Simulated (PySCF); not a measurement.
## Spinor energies of Pa⁷⁰⁺ (protactinium, charge +70)

Start: [Ar] 3d3; 3d3/2 filled at m_j = -1/2, +1/2, +3/2. Calculated with PySCF 2.14 in an uncontracted even-tempered set (15 s from 25 bohr⁻², ratio 2.8; 13 p from 33 bohr⁻², ratio 2.8; 8 d from 33 bohr⁻², ratio 2.8; 3 f from 100 bohr⁻², ratio 3): generalised Hartree-Fock with the X2C-1e Hamiltonian and a Gaussian nucleus; one run each with spin-orbit coupling (SO) switched off, then screened by Boettger's factors.

```tsv
spinor shell	electrons	ε, spin-free (eV)	ε, screened SO (eV)	weight of nominal j (screened SO)	rms radius, screened SO (bohr)
1s1/2	2	-118883.3	-118801.5	1.000	0.0155
2s1/2	2	-26690.1	-26659.6	1.000	0.0625
2p1/2	2	-23219.2	-25925.1	1.000	0.0524
2p3/2	4	-23219.2	-22231.9	1.000	0.0615
3s1/2	2	-10238.2	-10228.4	1.000	0.154
3p1/2	2	-9227.5	-9941.4	1.000	0.146
3p3/2	4	-9227.5	-8958.5	1.000	0.163
3d3/2	3	-8501.3	-8603.0	1.000	0.138
```

| quantity | spin-free | screened SO |
| --- | --- | --- |
| E (hartree) | -21689.28572 | -21776.44208 |
| M_J | 3/2 | 3/2 |
| ⟨J²⟩ | 6.750 | 3.753 |
| ⟨L²⟩ | 12.000 | 7.522 |
| ⟨S²⟩ | 3.750 | 2.132 |

Each row is a mean over spinors that exchange with the open shell spreads, by up to 33.650 eV (3p1/2).

Breit and QED terms are absent; they matter most for the inner s and p1/2 levels.

Densities and radii are taken from the X2C orbitals without a picture-change correction, which distorts them close to the nucleus.

Without spin-orbit coupling the j labels of p, d and f shells carry no meaning; the spin-free column gives the mean over the occupied spinors of each nl shell, and its ⟨J²⟩ belongs to a mixture of degenerate components.

Of two timed runs behind this, the shorter took 5.5 s of wall time and the longer 13 s, on one thread of Arm Neoverse V1. The hosts were shared, so the times are rough. Work shared with other runs, such as the integrals, isn't counted.
